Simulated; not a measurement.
Th+, configuration [Rn] 6d1 7s2 (the NIST ground configuration). Method: scalar-relativistic Kohn-Sham, r2SCAN, spin-polarised, spherical densities, finite nucleus; open shells are filled with parallel spins first (spin-orbit coupling, left out, can overturn this in heavy ions); meta-GGA in the generalised Kohn-Sham scheme; Fermi nuclear charge, rms radius 5.7848 fm; computed with a radial shooting solver on a logarithmic mesh with Libxc functionals.

Normalised radial functions P(r) = r R(r), r in bohr:

r	6p down	7s up	7s down
0.002728	0.0098	0.0427	0.0403
0.003756	0.0161	0.0478	0.0451
0.005132	0.0259	0.0503	0.0474
0.007067	0.0413	0.0479	0.0452
0.009655	0.0632	0.0380	0.0358
0.0133	0.0933	0.0172	0.0162
0.01816	0.1271	-0.0136	-0.0128
0.02502	0.1556	-0.0498	-0.0470
0.03445	0.1559	-0.0743	-0.0702
0.04706	0.1004	-0.0635	-0.0599
0.06481	-0.0266	-0.0025	-0.0023
0.08854	-0.1724	0.0786	0.0742
0.1219	-0.2146	0.1015	0.0958
0.1679	-0.0336	0.0000	0.0000
0.2294	0.2449	-0.1328	-0.1254
0.3159	0.2728	-0.0983	-0.0927
0.4316	-0.1015	0.1146	0.1082
0.5944	-0.4625	0.2064	0.1947
0.8185	-0.2390	-0.0360	-0.0343
1.118	0.4141	-0.3096	-0.2921
1.54	0.8583	-0.2098	-0.1960
2.104	0.7457	0.2193	0.2100
2.897	0.3667	0.5767	0.5558
3.958	0.1111	0.5727	0.5733
5.451	0.0182	0.3097	0.3315
7.506	0.0014	0.0862	0.1007
10.25	0.0000	0.0117	0.0149

6p down: eigenvalue -31.102 eV, 4 radial nodes at r = 0.0613, 0.174, 0.403, 0.925 bohr, <r> = 1.86 bohr, 90 % of the charge inside 2.67 bohr. 7s up: eigenvalue -10.356 eV, 6 radial nodes at r = 0.0160, 0.0654, 0.168, 0.369, 0.791, 1.82 bohr, <r> = 3.70 bohr, 90 % of the charge inside 5.26 bohr. 7s down: eigenvalue -9.851 eV, 6 radial nodes at r = 0.0160, 0.0654, 0.168, 0.369, 0.791, 1.81 bohr, <r> = 3.81 bohr, 90 % of the charge inside 5.43 bohr.

The run behind this took 0.28 s of wall time on one thread (processor not recorded).
